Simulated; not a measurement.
Species: Ho3+. Configuration: [Kr] 4d10 4f10 5s2 5p4 5d2 (not the ground configuration). Calculated with a radial shooting solver on a logarithmic mesh with Libxc functionals: Dirac Kohn-Sham, PBE, spin-unpolarised, spherical densities, point nucleus; open shells are shared between the two j in proportion to 2j + 1.

X-ray form factor f0, the Fourier transform of the density (f0(0) = 64):

| sin(theta)/lambda (1/angstrom) | f0 (electrons) |
|---|---|
| 0.05 | 63.324 |
| 0.1 | 61.440 |
| 0.15 | 58.699 |
| 0.2 | 55.501 |
| 0.25 | 52.169 |
| 0.3 | 48.913 |
| 0.4 | 42.995 |
| 0.5 | 37.975 |
| 0.6 | 33.722 |
| 0.8 | 26.975 |
| 1 | 22.175 |
| 1.25 | 18.321 |
| 1.5 | 15.898 |
| 2 | 12.383 |

The calculation behind this took 0.25 s of wall time on one thread (processor not recorded).
